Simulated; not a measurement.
All-electron atom: Pt in [Kr] 4d10 4f14 5s2 5p5 5d9 6s1 6p1 (not the ground configuration). Calculated with a radial shooting solver on a logarithmic mesh with Libxc functionals: scalar-relativistic Kohn-Sham, r2SCAN, spin-unpolarised, spherical densities, finite nucleus; meta-GGA in the generalised Kohn-Sham scheme; Fermi nuclear charge, rms radius 5.427 fm.

Normalised radial functions P(r) = r R(r), r in bohr:

| r | 5s | 5p | 6s |
|---|---|---|---|
| 0.001427 | 0.1013 | 0.0041 | 0.0328 |
| 0.002288 | 0.1378 | 0.0088 | 0.0446 |
| 0.003697 | 0.1781 | 0.0193 | 0.0576 |
| 0.005975 | 0.2078 | 0.0414 | 0.0672 |
| 0.009656 | 0.1967 | 0.0847 | 0.0636 |
| 0.01548 | 0.1018 | 0.1571 | 0.0329 |
| 0.02502 | -0.1027 | 0.2500 | -0.0333 |
| 0.04043 | -0.3086 | 0.2829 | -0.0999 |
| 0.06534 | -0.2052 | 0.0947 | -0.0659 |
| 0.1047 | 0.2965 | -0.2972 | 0.0966 |
| 0.1693 | 0.3544 | -0.3100 | 0.1121 |
| 0.2736 | -0.5193 | 0.4073 | -0.1708 |
| 0.4421 | -0.2857 | 0.3853 | -0.0676 |
| 0.7145 | 1.0597 | -0.7850 | 0.3315 |
| 1.145 | 0.9651 | -1.0429 | -0.0142 |
| 1.851 | 0.2217 | -0.3816 | -0.6183 |
| 2.992 | 0.0117 | -0.0423 | -0.5888 |
| 4.835 | 0.0001 | -0.0010 | -0.2230 |
| 7.751 | 0.0000 | 0.0000 | -0.0311 |
| 12.53 | 0.0000 | 0.0000 | -0.0009 |

5s: eigenvalue -110.64 eV, 4 radial nodes at r = 0.0202, 0.0810, 0.210, 0.488 bohr, <r> = 0.952 bohr, 90 % of the charge inside 1.36 bohr. 5p: eigenvalue -63.857 eV, 3 radial nodes at r = 0.0739, 0.214, 0.525 bohr, <r> = 1.10 bohr, 90 % of the charge inside 1.59 bohr. 6s: eigenvalue -8.110 eV, 5 radial nodes at r = 0.0202, 0.0809, 0.209, 0.474, 1.13 bohr, <r> = 2.73 bohr, 90 % of the charge inside 4.07 bohr.

The run behind this took 0.16 s of wall time on one thread (processor not recorded).
